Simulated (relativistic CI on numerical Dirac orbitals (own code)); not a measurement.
# Energy levels of Bk89+

Method of calculation: Dirac-Coulomb-Breit CI, separate exchange-only KLI orbitals for each configuration, a model potential for QED, unscaled Slater integrals (own radial code, finite nucleus).

Configuration list (outside the closed core 1s2): 2s2 2p4, 2s 2p5, 2p6, 2s2 2p3 3s, 2s2 2p3 3p, 2p5 3s, 2s2 2p3 3d, 2p5 3p, 2p5 3d, 2s 2p4 3s, 2s 2p4 3p, 2s 2p4 3d, 2s2 2p3 4s, 2s2 2p3 4p, 2s2 2p3 4d, 2s2 2p3 4f, 2s2 2p2 3s2, 2s2 2p2 3s 3p, 2s2 2p3 5s, 2s2 2p2 3s 3d, 2s2 2p3 5p, 2s2 2p2 3p2, 2s2 2p3 5d, 2s2 2p3 5f, 2s2 2p3 5g, 2s2 2p2 3p 3d, 2s 2p4 4s, 2s 2p3 3s2, 2s 2p4 4p, 2s2 2p2 3d2, 2s 2p4 4d, 2s 2p4 4f, 2s 2p3 3s 3p, 2s 2p3 3s 3d, 2s 2p3 3p2, 2s 2p3 3p 3d. Levels of other configurations are missing.

The lowest level is 2s2 2p4 3P_2, with 67 % of that term; Hund's rules for 2s2 2p4 give 3P with J = 2, in agreement.

```tsv
No.	Configuration	Term	J	E (10³ cm⁻¹)	%	Landé g	jj configuration (%)
1	2s2 2p4	3P	2	0	67	1.273	2p3/2^2 (100)
2	2s2 2p4	1S	0	753	66		2p3/2^2 (100)
3	2s2 2p4	3P	1	41516	100	1.445	2p1/2 2p3/2^3 (100)
4	2s2 2p4	1D	2	41643	67	1.093	2p1/2 2p3/2^3 (100)
5	2s 2p5	3P°	2	46680	100	1.430	2s 2p3/2^3 (100)
6	2s 2p5	1P°	1	47715	65	1.118	2s 2p3/2^3 (100)
7	2s2 2p4	3P	0	83674	66		2p3/2^4 (100)
8	2s 2p5	3P°	0	88413	100		2s 2p1/2 2p3/2^4 (100)
9	2s 2p5	3P°	1	88767	65	1.232	2s 2p1/2 2p3/2^4 (100)
10	2p6	1S	0	94842	100		closed (100)
11	2p3(2P°) 3s	3P°	2	118261	50	1.448	2p3/2 3s (100)
12	2p3(2P°) 3s	1P°	1	118370	33	1.102	2p3/2 3s (100)
13	2p3(2P°) 3p	3D	2	119821	26	1.115	2p3/2 3p1/2 (100)
14	2p3(2P°) 3p	3P	1	119825	33	1.433	2p3/2 3p1/2 (100)
15	2p3(2P°) 3p	3D	3	131800	51	1.291	2p3/2 3p3/2 (100)
16	2p3(4S°) 3p	3P	1	131813	34	1.296	2p3/2 3p3/2 (100)
17	2p3(2P°) 3p	3P	2	132159	46	1.289	2p3/2 3p3/2 (100)
18	2p3(2D°) 3p	3P	0	132482	68		2p3/2 3p3/2 (100)
19	2p3(2P°) 3d	3D°	2	133144	33	1.015	2p3/2 3d3/2 (100)
20	2p3(2P°) 3d	3F°	3	133223	27	1.031	2p3/2 3d3/2 (100)
21	2p3(2P°) 3d	3D°	1	133280	37	1.034	2p3/2 3d3/2 (100)
22	2p3(2P°) 3d	3P°	0	133364	66		2p3/2 3d3/2 (100)
23	2p3(2P°) 3d	3F°	4	135799	52	1.213	2p3/2 3d5/2 (100)
24	2p3(4S°) 3d	3D°	2	135937	34	1.192	2p3/2 3d5/2 (100)
25	2p3(2P°) 3d	3D°	3	136097	49	1.196	2p3/2 3d5/2 (100)
26	2p3(2P°) 3d	1P°	1	136267	31	1.092	2p3/2 3d5/2 (100)
27	2p3(4S°) 3s	5S°	2	159681	54	1.553	2p1/2 2p3/2^2 3s (100)
28	2p3(4S°) 3s	3S°	1	159825	56	1.271	2p1/2 2p3/2^2 3s (100)
29	2p3(2D°) 3s	3D°	3	159848	100	1.269	2p1/2 2p3/2^2 3s (100)
30	2p3(2D°) 3s	1D°	2	159968	68	0.986	2p1/2 2p3/2^2 3s (100)
31	2p3(2P°) 3s	3P°	0	160575	100		2p1/2 2p3/2^2 3s (100)
32	2p3(2P°) 3s	3P°	1	160599	67	1.267	2p1/2 2p3/2^2 3s (100)
33	2p3(4S°) 3p	5P	1	161177	46	1.607	2p1/2 2p3/2^2 3p1/2 (100)
34	2p3(2D°) 3p	3F	2	161229	33	1.163	2p1/2 2p3/2^2 3p1/2 (100)
35	2p3(2D°) 3p	3F	3	161328	44	1.047	2p1/2 2p3/2^2 3p1/2 (100)
36	2p3(2D°) 3p	3P	2	161949	49	1.267	2p1/2 2p3/2^2 3p1/2 (99)
37	2p3(2P°) 3p	3D	1	162027	74	0.599	2p1/2 2p3/2^2 3p1/2 (100)
38	2p3(2P°) 3p	3P	0	162700	66		2p1/2 2p3/2^2 3p1/2 (99)
39	2s 2p4(3P)<4P> 3s	5P	3	164162	68	1.495	2s 2p3/2^2 3s (100)
40	2s 2p4(3P)<4P> 3s	3P	2	164549	57	1.329	2s 2p3/2^2 3s (100)
41	2s 2p4(1S)<2S> 3s	3S	1	165506	66	1.942	2s 2p3/2^2 3s (100)
42	2s 2p4(3P)<2P> 3s	1P	1	165604	35	0.938	2s 2p3/2^2 3s (100)
43	2s 2p4(3P)<2P> 3s	3P	2	165713	59	1.328	2s 2p3/2^2 3s (100)
44	2s 2p4(3P)<4P> 3p	3D°	3	165789	41	1.274	2s 2p3/2^2 3p1/2 (100)
45	2s 2p4(3P)<4P> 3p	5P°	2	165810	29	1.534	2s 2p3/2^2 3p1/2 (100)
46	2s 2p4(1S)<2S> 3s	1S	0	166001	66		2s 2p3/2^2 3s (99)
47	2s 2p4(1S)<2S> 3p	3P°	1	167081	50	1.276	2s 2p3/2^2 3p1/2 (100)
48	2s 2p4(3P)<2P> 3p	3P°	1	167102	33	1.272	2s 2p3/2^2 3p1/2 (100)
49	2s 2p4(1S)<2S> 3p	3P°	0	167108	77		2s 2p3/2^2 3p1/2 (100)
50	2s 2p4(3P)<2P> 3p	3D°	2	167109	31	1.014	2s 2p3/2^2 3p1/2 (100)
51	2p3(2P°) 4s	3P°	2	172546	49	1.451	2p3/2 4s (100)
52	2p3(2P°) 4s	1P°	1	172585	33	1.098	2p3/2 4s (100)
53	2p3(2P°) 4p	3D	2	173177	26	1.120	2p3/2 4p1/2 (99)
54	2p3(2P°) 4p	3P	1	173181	33	1.428	2p3/2 4p1/2 (99)
55	2p3(4S°) 3p	5P	3	173233	55	1.354	2p1/2 2p3/2^2 3p3/2 (100)
56	2p3(4S°) 3p	3P	0	173245	100		2p1/2 2p3/2^2 3p3/2 (100)
57	2p3(4S°) 3p	3P	2	173261	40	1.399	2p1/2 2p3/2^2 3p3/2 (100)
58	2p3(2D°) 3p	1P	1	173368	54	0.915	2p1/2 2p3/2^2 3p3/2 (100)
59	2p3(2D°) 3p	3F	4	173381	100	1.196	2p1/2 2p3/2^2 3p3/2 (100)
60	2p3(2D°) 3p	3D	3	173394	72	1.184	2p1/2 2p3/2^2 3p3/2 (100)
61	2p3(2D°) 3p	3P	1	173895	79	1.442	2p1/2 2p3/2^2 3p3/2 (99)
62	2p3(2D°) 3p	1D	2	173975	51	1.106	2p1/2 2p3/2^2 3p3/2 (100)
63	2p3(2P°) 3p	3D	2	174262	43	1.117	2p1/2 2p3/2^2 3p3/2 (100)
64	2p3(2P°) 3p	3P	1	174263	52	1.486	2p1/2 2p3/2^2 3p3/2 (100)
65	2p3(4S°) 3d	5D°	1	174690	48	1.028	2p1/2 2p3/2^2 3d3/2 (100)
66	2p3(2D°) 3d	3F°	2	174691	41	1.023	2p1/2 2p3/2^2 3d3/2 (100)
67	2p3(4S°) 3d	5D°	0	174714	55		2p1/2 2p3/2^2 3d3/2 (100)
68	2p3(2D°) 3d	3G°	3	174718	43	1.035	2p1/2 2p3/2^2 3d3/2 (100)
69	2p3(2D°) 3d	3G°	4	174795	50	0.997	2p1/2 2p3/2^2 3d3/2 (100)
70	2p3(2D°) 3d	3F°	3	174963	39	1.095	2p1/2 2p3/2^2 3d3/2 (100)
```

Energies count from the lowest computed level; ° marks odd parity. Percentages are summed over parent terms; the parents shown are those of the largest component, closed shells are left out there, and <> holds an intermediate term. Filled j subshells are mostly left out of the jj labels.

The mean weight of the leading LS term, summed over parents, in these 70 levels is 56 %, and that of the leading jj configuration (from the same eigenvectors) 100 %, so jj coupling describes them better and the LS labels are nominal.

At this charge energies of transitions that change n are usually good to better than 1 %, and those within a shell (Δn = 0) to a few per cent.

LS names give the leading component of a level, which can be under half, so a name can repeat, a term be missing and a line seem to break the LS rules.

The calculation behind this took 5.1 s on one thread (processor not recorded).
